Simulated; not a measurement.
The numbers below are computed, except where a source is named.
Cn, configuration [Rn] 5f14 6d10 7s2 (a chosen configuration; the ground configuration is not known).

Level of theory: Dirac Kohn-Sham, PBE, spin-unpolarised, spherical densities, point nucleus (a radial shooting solver on a logarithmic mesh with Libxc functionals).

Energy parts (eV):
total: -1293205.92
kinetic: 1894885.92
electron-nucleus: -3629276.64
Hartree: 460412.22
exchange-correlation: -19227.41

Orbitals (lengths in bohr, moments of r in powers of bohr):
1s1/2: occ. 2; eigenvalue (eV) -192962.9; <r^2> 0.0001385
2s1/2: occ. 2; eigenvalue (eV) -39213.51; <r^2> 0.001972
2p1/2: occ. 2; eigenvalue (eV) -37959.70; <r^2> 0.001280
2p3/2: occ. 4; eigenvalue (eV) -27051.47; <r^2> 0.002434
3s1/2: occ. 2; eigenvalue (eV) -10487.72; <r^2> 0.01309
3p1/2: occ. 2; eigenvalue (eV) -9937.115; <r^2> 0.01150
3p3/2: occ. 4; eigenvalue (eV) -7298.686; <r^2> 0.01751
3d3/2: occ. 4; eigenvalue (eV) -6534.893; <r^2> 0.01281
3d5/2: occ. 6; eigenvalue (eV) -6087.557; <r^2> 0.01432
4s1/2: occ. 2; eigenvalue (eV) -2987.660; <r^2> 0.05902
4p1/2: occ. 2; eigenvalue (eV) -2730.185; <r^2> 0.05758
4p3/2: occ. 4; eigenvalue (eV) -1979.025; <r^2> 0.08178
4d3/2: occ. 4; eigenvalue (eV) -1607.900; <r^2> 0.07763
4d5/2: occ. 6; eigenvalue (eV) -1487.553; <r^2> 0.08446
4f5/2: occ. 6; eigenvalue (eV) -1000.508; <r^2> 0.07236
4f7/2: occ. 8; eigenvalue (eV) -965.1328; <r^2> 0.07536
5s1/2: occ. 2; eigenvalue (eV) -769.9178; <r^2> 0.2287
5p1/2: occ. 2; eigenvalue (eV) -657.5367; <r^2> 0.2386
5p3/2: occ. 4; eigenvalue (eV) -442.9682; <r^2> 0.3356
5d3/2: occ. 4; eigenvalue (eV) -287.6859; <r^2> 0.3793
5d5/2: occ. 6; eigenvalue (eV) -257.5667; <r^2> 0.4134
6s1/2: occ. 2; eigenvalue (eV) -136.1568; <r^2> 0.9557
6p1/2: occ. 2; eigenvalue (eV) -96.4874; <r^2> 1.104
5f5/2: occ. 6; eigenvalue (eV) -74.8844; <r^2> 0.5757
5f7/2: occ. 8; eigenvalue (eV) -68.5789; <r^2> 0.6043
6p3/2: occ. 4; eigenvalue (eV) -52.3486; <r^2> 1.705
6d3/2: occ. 4; eigenvalue (eV) -10.0746; <r^2> 3.248
7s1/2: occ. 2; eigenvalue (eV) -9.5016; <r^2> 6.795
6d5/2: occ. 6; eigenvalue (eV) -6.9110; <r^2> 3.952
7p1/2: occ. 0; eigenvalue (eV) -2.7019; <r^2> 13.18

The highest occupied level is 6d5/2 at -6.911 eV. Summed over all electrons, <r^2> = 78.49 bohr^2, which gives a Langevin (diamagnetic) susceptibility term of -62.2 x 10^-6 cm^3/mol.

Timing: the run behind this took 0.24 s (wall time) on one thread (processor not recorded).
